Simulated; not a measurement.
Reaction (substitution at a C–O bond): `C[O][Sn]([F])([F])[O]C` + `C[NH][InH2]` → `C[N](C)[InH2]` + `C[O][Sn]([OH])([F])[F]`

Calculated with an electronic-structure code (gas phase, PBE0-D4/def2-TZVP geometries, no zero-point term in ΔE). CBS: MP2 limit from def2 TZ/QZ plus the TZ coupled-cluster correction, frozen cores. Functionals use def2-TZVPP. B3LYP here is the variant with VWN-RPA as its local correlation; programs differ in this. def2 core potentials past Kr. For In, Sn outer-core shells are correlated without core-valence functions, which leaves a few kJ/mol of doubt a bond. Each species was taken in one conformer, which may not be the lowest.

`C[O][Sn]([F])([F])[O]C`:

Z-matrix (Å, degrees):
```
C
O 1 1.419
H 1 1.092 2 106.9
H 1 1.094 2 112.3 3 -118.8
H 1 1.095 2 111.8 3 118.5
Sn 2 1.927 1 121.1 3 172.4
F 6 1.896 2 108.4 1 -38.6
F 6 1.896 2 106.8 1 -155.9
O 6 1.927 2 117.3 1 82.3
C 9 1.419 6 121.1 2 82.3
H 10 1.092 9 106.9 6 172.4
H 10 1.095 9 111.8 6 -69.1
H 10 1.094 9 112.3 6 53.6
```

`C[NH][InH2]`:

Cartesian coordinates in Å:
```
C -0.281 -1.307 -0.010
N -0.563 0.095 0.178
In 0.678 1.655 -0.085
H 0.755 -1.441 -0.335
H -0.918 -1.768 -0.777
H -0.404 -1.891 0.912
H -1.510 0.263 0.479
H -0.007 3.189 0.236
H 2.251 1.206 -0.597
```

`C[N](C)[InH2]`:

```xyz
12

C     0.146   -1.134   -0.847
N     0.012    0.002    0.024
C    -0.813    1.034   -0.544
In    0.883    0.133    1.841
H     0.777   -1.904   -0.396
H    -0.830   -1.593   -1.073
H     0.597   -0.858   -1.813
H    -1.832    0.672   -0.756
H    -0.899    1.886    0.134
H    -0.404    1.406   -1.497
H     1.810   -1.242    2.266
H     0.554    1.598    2.662
```

`C[O][Sn]([OH])([F])[F]`:

Cartesian coordinates in Å:
```
C 1.046 -0.354 -1.385
O 1.065 0.510 -0.257
Sn -0.302 0.401 1.087
O -2.077 0.490 0.333
F -0.189 -1.199 2.110
F 0.014 1.807 2.309
H 1.859 -0.035 -2.039
H 1.218 -1.397 -1.101
H 0.106 -0.285 -1.942
H -2.740 0.064 0.885
```

Is it downhill or uphill in electronic energy at CCSD(T)/CBS, and by how much? (Estimate.)

The program gave: Downhill: ΔE = -36.3 kJ/mol.

What do these levels give: LDA (SPW92), B3LYP-D4, r2SCANh-D4, PBE-QIDH, BLYP, CCSD(T)/def2-SVP? (Estimate.)

Computed: LDA (SPW92) -42.6, B3LYP-D4 -31.0, r2SCANh-D4 -34.3, PBE-QIDH -37.2, BLYP -25.8, CCSD(T)/def2-SVP -32.1 kJ/mol.

What do rigid-rotor, harmonic-oscillator terms from PBE0-D4/def2-TZVP frequencies (298.15 K, 1 bar) make of the CCSD(T)/CBS value? (An estimate is asked.)

The calculation gave: ΔZPE = -1.2 kJ/mol, ΔH = -38.8 kJ/mol, ΔS = -20 J/(mol·K), ΔG = -32.9 kJ/mol. Modes under 50 cm⁻¹ make the entropy rough.

Largest T1 diagnostic among the species: 0.017.

At CCSD(T), def2-SVP lies +4.3 kJ/mol from the extrapolated value and def2-TZVPP +0.1 kJ/mol. The D4 term adds −3.6 kJ/mol with B3LYP and −1.7 kJ/mol with PBE0; it sums over pairs of atoms, weighted by their polarisabilities, and B3LYP, whose exchange is more repulsive, gets the larger term.

Wall times of runs on species here (9 to 13 atoms): PBE0-D4/def2-TZVPP single point (4 runs), 2.5 to 5 s each on 2 to 4 threads, plus one NVIDIA H100 GPU for one of the runs; B3LYP-D4/def2-TZVPP single point (4 runs), 4.3 to 7.5 s each on 2 to 4 threads, plus one NVIDIA H100 GPU for one of the runs; r2SCANh-D4/def2-TZVPP single point (4 runs), 4.4 to 8 s each on 2 to 4 threads, plus one NVIDIA H100 GPU for one of the runs; PBE0-D4/def2-TZVP relaxation (4 runs), 21 to 69 s each on 2 to 4 threads, plus one NVIDIA H100 GPU for 2 of the runs; CCSD(T)/def2-TZVPP single point (4 runs), 9.5 s to 4.9 min each on 2 to 4 threads, plus one NVIDIA H100 GPU for 2 of the runs; PBE0-D4/def2-TZVP vibrational analysis (4 runs), 1.8 to 2.5 min each on 2 to 4 threads, plus one NVIDIA H100 GPU for 2 of the runs. The processor was AMD EPYC 7R13 (where recorded). Some hosts and some GPUs were shared with other jobs. The program was a development build.
